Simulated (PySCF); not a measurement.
## SiGe2H7SCl

SiGe2H7SCl is a small molecule, neutral, singlet. The structure, one conformer, was relaxed in the gas phase by PBE0-D3(BJ)/def2-SVP. No frequency run checks that it is a minimum.

SMILES: [SiH3][S][GeH]([Cl])[GeH3]

| atom | x (Å) | y (Å) | z (Å) |
| --- | --- | --- | --- |
| Ge1 | 0.682 | 0.830 | -1.291 |
| Ge2 | -1.693 | 0.782 | -0.801 |
| Cl3 | 1.468 | 2.523 | -0.167 |
| S4 | 1.772 | -1.016 | -0.692 |
| Si5 | 0.985 | -1.281 | 1.296 |
| H6 | 1.075 | 1.049 | -2.761 |
| H7 | -1.868 | 0.731 | 0.724 |
| H8 | -2.335 | -0.457 | -1.448 |
| H9 | -2.333 | 2.063 | -1.358 |
| H10 | -0.419 | -1.792 | 1.255 |
| H11 | 1.010 | 0.010 | 2.041 |
| H12 | 1.862 | -2.289 | 1.953 |

Shieldings: GIAO PBE0/pcSseg-1. Shifts are against computed references at the same level: H TMS (σ 31.27 ppm), Si TMS (σ 352.0 ppm). Core levels by delta-SCF with SCAN, pcX-2 on the ionised atom and pcseg-1 elsewhere, spin-free X2C (2p3/2 is the spin-free 2p value less a third of a first-order spin-orbit splitting); from the vacuum level, for chosen atoms.

Task: Give the shieldings and core levels atom by atom.

Result: 
```
      atoms                bonded to  σ (ppm)  δ (ppm)  core level (eV)
        Ge1  1 Cl + 1 Ge + 1 S + 1 H   1262.3        -                -
        Ge2               1 Ge + 3 H   1636.2        -                -
        Cl3                     1 Ge    915.5        -     2p3/2 205.22
         S4              1 Ge + 1 Si    716.0        -     2p3/2 168.73
        Si5                1 S + 3 H    404.8    -52.8     2p3/2 107.33
         H6                     1 Ge    25.09     6.18                -
   H7 H8 H9                     1 Ge    27.33     3.94                -
H10 H11 H12                     1 Si    26.50     4.77                -
```

Values are those of this one static structure, with the three H of a rotating XH3 group averaged; atoms that internal rotation interchanges would show their mean in an NMR spectrum.

Task: By CAM-B3LYP/def2-SVPD (TDDFT singlets, Tamm-Dancoff triplets, ionisation by delta-SCF), where does absorption start, and what does vertical ionisation take?

Result: The lowest singlet lies at 5.46 eV (f 0.031), the strongest of the first 6 at 6.40 eV (f 0.128), the lowest triplet at 4.98 eV; vertical ionisation takes 9.43 eV.

Shieldings and excitations lack spin-orbit coupling, which matters at and next to atoms heavier than Zn.

Cost: 3 timed runs behind this (inputs of 12 atoms) took 31 s to 3.9 min of wall time each, on one thread of Arm Neoverse V1. For example: PBE0/pcSseg-1 NMR shielding, 35 s; TDDFT CAM-B3LYP/def2-SVPD, 3.9 min. This isn't a like-for-like benchmark. The hosts were shared with other jobs.
